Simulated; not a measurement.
Results of a calculation; reference values are marked as such.
All-electron atom: the radium ion Ra+ in [Rn] 7s1. Level of theory: scalar-relativistic Kohn-Sham, r2SCAN, spin-polarised, spherical densities, finite nucleus; open shells are filled with parallel spins first (spin-orbit coupling, left out, can overturn this in heavy ions); meta-GGA in the generalised Kohn-Sham scheme; Fermi nuclear charge, rms radius 5.7211 fm (a radial shooting solver on a logarithmic mesh with Libxc functionals).

Local quantities along the radius. ELF = 1/(1 + alpha^2) is the electron localisation function; alpha = (tau - tau_W)/tau_unif compares the Pauli kinetic energy density with that of the uniform gas (summed over spins); -r V(r) is the screened charge that the Kohn-Sham potential of spin up presents (atomic units); 4 pi r^2 rho is in e/bohr; r v_xc is r times the local exchange-correlation potential of spin up (hartree bohr, multiplicative part alone). tau is taken from the large components.

r (bohr)    ELF    alpha  -r V(r)  4 pi r^2 rho    r v_xc
0.001286  0.999  0.02407    87.29         24.53   -0.1972
0.001521  0.999  0.02620    87.15         30.44   -0.2175
0.001785  0.999  0.02880    86.99         37.13   -0.2393
0.002112  0.999  0.03230    86.79         45.32   -0.2651
0.002478  0.999  0.03667    86.57         54.26   -0.2922
0.002931  0.998  0.04277    86.30         64.73   -0.3235
0.00344   0.997  0.05066    86.00         75.54   -0.3559
0.004069  0.996  0.06219    85.63         87.35   -0.3925
0.004775  0.994  0.07785    85.22         98.45   -0.4296
0.005649  0.990   0.1020    84.73         109.1   -0.4707
0.006629  0.982   0.1369    84.19         117.5   -0.5121
0.007842  0.964   0.1940    83.54         123.3   -0.5580
0.009203  0.927   0.2809    82.83         125.5   -0.6025
0.01089   0.845   0.4276    81.96         123.9   -0.6377
0.01277   0.707   0.6445    80.98         119.7   -0.6287
0.01511   0.521   0.9586    79.77         114.2   -0.5737
0.01773   0.384    1.267    78.52         110.8   -0.5762
0.02081   0.334    1.411    77.20         112.2   -0.6652
0.02462   0.383    1.269    75.56         121.0   -0.7003
0.02889   0.508   0.9835    73.89         136.0   -0.8225
0.03417   0.653   0.7295    71.92         154.2   -0.9519
0.0401    0.732   0.6044    69.80         167.4    -1.033
0.04744   0.732   0.6049    67.32         170.0    -1.081
0.05567   0.638   0.7527    64.71         160.3    -1.087
0.06586   0.462    1.080    61.69         144.1    -1.031
0.07728   0.353    1.355    58.61         134.5    -1.002
0.09142   0.405    1.211    55.28         139.6    -1.130
0.1073    0.573   0.8641    52.00         154.3    -1.370
0.1269    0.698   0.6570    48.28         162.7    -1.512
0.1489    0.683   0.6819    44.52         150.0    -1.499
0.1762    0.489    1.022    40.39         120.5    -1.344
0.2067    0.304    1.512    36.41         98.71    -1.216
0.2446    0.378    1.282    32.46         98.92    -1.418
0.287     0.608   0.8035    28.80         111.2    -1.711
0.3395    0.718   0.6274    24.99         111.8    -1.848
0.3984    0.665   0.7090    21.50         91.34    -1.729
0.4713    0.463    1.077    18.17         61.83    -1.482
0.5531    0.315    1.476    15.44         42.85    -1.376
0.649     0.414    1.190    13.08         35.66    -1.422
0.7678    0.624   0.7760    10.93         32.15    -1.557
0.901     0.651   0.7328    9.021         26.23    -1.508
1.066     0.511   0.9775    7.273         18.27    -1.365
1.251     0.370    1.306    5.897         12.37    -1.230
1.48      0.402    1.221    4.840         8.952    -1.241
1.736     0.582   0.8467    4.024         7.038    -1.242
2.054     0.704   0.6490    3.330         5.136    -1.193
2.41      0.656   0.7237    2.751         3.307    -1.038
2.851     0.431    1.149    2.318         1.796   -0.8930
3.346     0.255    1.710    2.009        0.9467   -0.7571
3.958     0.369    1.307    2.329        0.5257    -1.193
4.645     0.710   0.6392    1.686        0.3233   -0.6197
5.494     0.896   0.3406    1.492        0.1753   -0.4662
6.448     0.971   0.1732    1.539       0.07746   -0.5309
7.627     0.992  0.08890    1.351       0.02351   -0.3496
8.951     0.997  0.05570    1.070      0.005210  -0.06982
10.59     0.998  0.04173   0.7433     0.0006925    0.2567

On this mesh the ELF has minima near r = 0.021, 0.077, 0.21, 0.55, 1.3, 3.3 bohr, which separate the shells, and maxima near 0.040 (0.73), 0.13 (0.70), 0.34 (0.72), 0.90 (0.65), 2.1 (0.70).

Timing: the calculation behind this took 0.4 s of wall time on one thread of Arm Neoverse N1. The host was shared with other jobs, which can slow a run.
